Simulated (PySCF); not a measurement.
The numbers below are computed, except where a source is named.
Zn2SiH5O3

Zn2SiH5O3 is a small molecule (built as: end group SiH2), neutral, doublet. The structure, one conformer, was relaxed in the gas phase by PBE0-D3(BJ)/def2-SVP. No frequency run checks that it is a minimum.

SMILES: [OH][Zn-]1[OH+][Zn-]([SiH2])[OH+]1

Coordinates in Å:
```
O1     -3.442   -1.571   -0.431
Zn2    -1.817   -0.849   -0.190
O3     -0.380   -0.250   -1.324
Zn4     0.878    0.322    0.028
Si5     3.044    1.157    0.151
O6     -0.562   -0.280    1.171
H7     -3.904   -1.739    0.396
H8     -0.310   -0.255   -2.280
H9      3.630    1.875   -1.027
H10     3.514    1.860    1.389
H11    -0.619   -0.298    2.128
```

EPR values by unrestricted PBE0, IGLO-III on O Si, def2-TZVP-core on Zn, pcH-1 on H (-core: s and p functions uncontracted, three tight s functions added).

(1) Predict g and the largest hyperfine couplings. Where does the spin sit?

(2) How do the isotropic couplings move with BHandHLYP?

Results:

(1) g = 2.0013, 2.0028, 2.0041. The spin sits on Si5 (104 %, bonded to 1 Zn + 2 H) by Mulliken populations.
```json
{"atom": "Si5", "isotope": "29Si", "isotropic (MHz)": "-251.0", "dipolar, principal values (MHz)": "-163.2, 80.6, 82.6"}
{"atom": "H9", "isotope": "1H", "isotropic (MHz)": "-25.5", "dipolar, principal values (MHz)": "-10.8, 2.8, 8.0"}
{"atom": "H10", "isotope": "1H", "isotropic (MHz)": "-25.5", "dipolar, principal values (MHz)": "-10.8, 2.8, 8.0"}
{"atom": "Zn4", "isotope": "67Zn", "isotropic (MHz)": "6.8", "dipolar, principal values (MHz)": "-4.9, -3.4, 8.3"}
{"atom": "O6", "isotope": "17O", "isotropic (MHz)": "-1.5", "dipolar, principal values (MHz)": "-1.5, 0.6, 1.0"}
{"atom": "O3", "isotope": "17O", "isotropic (MHz)": "-1.4", "dipolar, principal values (MHz)": "-1.6, 0.6, 1.0"}
```

(2) Si5 -251.0 to -281.2 MHz, H9 -25.5 to -15.9 MHz, H10 -25.5 to -15.9 MHz, Zn4 6.8 to 16.2 MHz.

Hyperfine couplings lack scalar relativity, which matters from Cu on.

The 2 runs behind this took 7.4 min in all, one thread each of Intel Xeon 6975P-C on a shared host, launched as `OMP_NUM_THREADS=1 python cluster_run.py task.json out`.
